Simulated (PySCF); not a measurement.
Zr(C5H4NH2)Cl3, C5H6Cl3NZr: shieldings with and without spin–orbit coupling

Cartesian coordinates in Å; atom numbers follow the order of the lines, from 1:
```xyz
16

Zr    0.576    0.002   -1.352
C    -0.895   -0.011    0.697
N    -2.260   -0.024    0.563
C    -0.041   -1.148    0.749
C     1.299   -0.693    0.894
C     1.286    0.715    0.893
C    -0.063    1.143    0.748
H    -2.684    0.818    0.194
H    -2.667   -0.873    0.191
H    -0.367   -2.185    0.707
H     2.183   -1.327    0.961
H     2.157    1.366    0.957
H    -0.409    2.174    0.703
Cl    2.810    0.002   -2.110
Cl   -0.477    1.866   -2.365
Cl   -0.481   -1.859   -2.364
```

Method: GIAO shieldings at PBE0/pcSseg-1 (x2c-TZVPall-2c with s functions decontracted on Zr), isolated molecule, finite nuclei, PBE0-D3(BJ)/def2-SVP geometry; PySCF integrals, density fitting.

Equivalent atoms are averaged.

Isotropic shieldings, spin-free X2C:
```json
{"atoms": "Zr1", "σ (ppm)": "1337"}
{"atoms": "N3", "σ (ppm)": "187.8"}
{"atoms": "C2", "σ (ppm)": "39.6"}
{"atoms": "C4/C7", "σ (ppm)": "80.4"}
{"atoms": "C5/C6", "σ (ppm)": "68.1"}
{"atoms": "H8/H9", "σ (ppm)": "27.86"}
{"atoms": "H10/H13", "σ (ppm)": "25.44"}
{"atoms": "H11/H12", "σ (ppm)": "25.13"}
```

**Question.** What does spin–orbit coupling add to each value?

**Answer.** 
```tsv
atoms	place against the nearest atom past Zn	spin change	σ, full (ppm)
Zr1	itself	+376	1713
N3	2 bonds away	-0.1	187.6
C2	bonded	+0.3	40.0
C4/C7	bonded	+0.4	80.8
C5/C6	bonded	+0.1	68.2
H8/H9	3 bonds away	+0.02	27.88
H10/H13	2 bonds away	0.00	25.43
H11/H12	2 bonds away	+0.01	25.14
```

Spin change: spin–orbit X2C less spin-free X2C; at a heavy nucleus it also holds the spin-dependent field terms, which shield all compounds of the element alike (a few ppm at F already). Among H and C the largest spin change is at C4/C7 (bonded): shielded by 0.4 ppm, so its chemical shift falls against a spin-free estimate.

**Question.** How much does spin–orbit coupling lower the total energy, and what happens to the HOMO–LUMO gap?

**Answer.** With screened-nuclear spin–orbit coupling the energy falls by 5.2 eV, nearly all of it in the cores of the heavy atoms; the gap stays at 4.88 eV.

Cost: of two timed runs behind this (inputs of 16 atoms), the shorter took 2.8 min of wall time and the longer 8.8 min, on one thread of Intel Xeon Platinum 8488C. The hosts were shared, so the times are rough.
